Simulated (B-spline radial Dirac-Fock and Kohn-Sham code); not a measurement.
Elastic scattering of 346 eV electrons by neutral einsteinium

Level of theory: relativistic (Dirac) partial waves in the static field of the Dirac-Fock atom with Furness-McCarthy exchange, without polarisation or absorption potentials; a radial finite-basis atomic code.

```
θ (°)  dσ/dΩ (a₀²/sr)  Sherman function
    5            87.4            -0.004
   10            21.6            -0.013
   15            6.75            -0.009
   20            4.81             0.031
   25            4.42             0.064
   30            3.41             0.092
   35            1.90             0.131
   40           0.623             0.205
   45          0.0718            -0.029
   50           0.252            -0.398
   55           0.796            -0.183
   60            1.26            -0.110
   65            1.36            -0.071
   70            1.09            -0.039
   75           0.638             0.004
   80           0.234             0.112
   85          0.0359             0.714
   90          0.0529             0.137
   95           0.180            -0.106
  100           0.286            -0.151
  105           0.295            -0.197
  110           0.220            -0.277
  115           0.134            -0.395
  120           0.110            -0.340
  125           0.169            -0.116
  130           0.264            -0.013
  135           0.315             0.025
  140           0.269             0.046
  145           0.142             0.078
  150          0.0219             0.239
  155          0.0256            -0.097
  160           0.232            -0.040
  165           0.630            -0.020
  170            1.11            -0.011
  175            1.49            -0.005
```

The total elastic cross section is 15.8 a₀², the first transport cross section 4.39 a₀² and the second, weighted with (3/2) sin²θ, 6.16 a₀². The mean deflection is ⟨1 − cos θ⟩ = 0.277, and 9.1 % of the collisions scatter beyond 90°.

On this grid of angles the cross section has minima near 45°, 85°, 120°, 150°, from interference among the few low partial waves with large phase shifts.

Values without a named source are computed, but for edge energies of neutral atoms, which are taken from tables.
